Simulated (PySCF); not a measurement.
An unknown is described by computed data only.

Elements present: C, H and N. Monoisotopic mass: 157.0640 u.

| Item | Value |
| --- | --- |
| Rotational structure | rotational constants A, B, C: 3.067, 0.594, 0.498 GHz [GFN2-xTB] |
| Dipole | 1.42 D [PBE0/pcSseg-1] |
| NMR, other nuclei | isotropic shieldings of nuclei other than C and H, by class: -44 (1 N), -34 (2 N) ppm [GIAO PBE0/pcSseg-1] |
| 13C NMR | chemical shifts (computed TMS as zero) by class: 176.1 (1 C), 173.0 (2 C), 140.3 (1 C), 139.5 (1 C), 136.6 (2 C), 134.1 (2 C) ppm [GIAO PBE0/pcSseg-1] |
| 1H NMR | chemical shifts (computed TMS as zero) by class: 9.44 (2 H), 9.43 (2 H), 7.90 (1 H), 7.86 (2 H) ppm [GIAO PBE0/pcSseg-1] |

The electronic properties come from PySCF, for the isolated species, density fitting. Levels stand in brackets. Geometry: GFN2-xTB, one conformer, isolated molecule. NMR values are class means; diastereotopic atoms form classes of their own.

Q: Which formula fits the mass and the elements?

A: C9H7N3 (calculated 157.0640). No other formula that holds each of these elements comes within 0.0003 u with a fitting electron parity and a possible valence count.

Q: Propose a structure and show how it fits.

A: Numbering: `[cH:1]1[cH:2][cH:3][c:4](-[c:5]2[n:6][cH:7][n:8][cH:9][n:10]2)[cH:11][cH:12]1`. Its formula, C9H7N3, gives 8 degrees of unsaturation: 2 rings and 6 π bonds in the structure found (Kekulé form). 9 carbons fall into 6 classes; from least to most shielded: substituted aromatic carbon [C5] (176.1 ppm), aromatic CH next to a ring nitrogen [C7/C9] (173.0 ppm, 2 C), aromatic CH carbon [C1] (140.3 ppm), substituted aromatic carbon [C4] (139.5 ppm), aromatic CH carbon [C3/C11] (136.6 ppm, 2 C), aromatic CH carbon [C2/C12] (134.1 ppm, 2 C). Hydrogen classes from least to most shielded: 2 H on 2 like atoms (aromatic CH next to a ring nitrogen), C7/C9 (9.44 ppm), 2 H on the ortho carbons, C3/C11 (9.43 ppm), 1 H on the para carbon, C1 (7.90 ppm), 2 H on the meta carbons, C2/C12 (7.86 ppm). The other shieldings belong to: -44 ppm, pyridine-type nitrogen [N8]; -34 ppm, pyridine-type nitrogen [N6/N10]. The optimised geometry has point group C2v and is an asymmetric top. Structure: `c1ccc(-c2ncncn2)cc1`. Computed isomers that give other values at the same levels: `c1ccc(-c2cncnn2)cc1` (13C chemical shifts (computed TMS as zero) by class: 161.7 (1 C), 161.5 (1 C), 148.6 (1 C), 138.2 (1 C), 137.2 (1 C), 134.9 (2 C), 131.3 (2 C) ppm); `c1ccc(-c2cnnnc2)cc1` (13C chemical shifts (computed TMS as zero) by class: 150.9 (2 C), 139.3 (1 C), 136.4 (1 C), 135.8 (1 C), 135.7 (2 C), 133.8 (2 C) ppm); `Cn1nc(C#N)c2ccccc21` (13C chemical shifts (computed TMS as zero) by class: 144.2 (1 C), 135.1 (1 C), 131.9 (1 C), 128.2 (1 C), 126.6 (1 C), 121.7 (1 C), 118.9 (1 C), 113.4 (1 C), 37.7 (1 C) ppm). The assignments are read from this structure; whether some other isomer fits the data as well wasn't checked.

Conformer computed: `[cH:1]1[cH:2][cH:3][c:4](-[c:5]2[n:6][cH:7][n:8][cH:9][n:10]2)[cH:11][cH:12]1`: C3–C4–C5–N6 180°.

Run times: 4 timed runs behind this (PBE0/pcSseg-1 NMR shielding; inputs of 19 atoms) took 37 to 96 s of wall time each, on one thread of Arm Neoverse V2 (where recorded). Some hosts were shared with other jobs, which can slow a run.
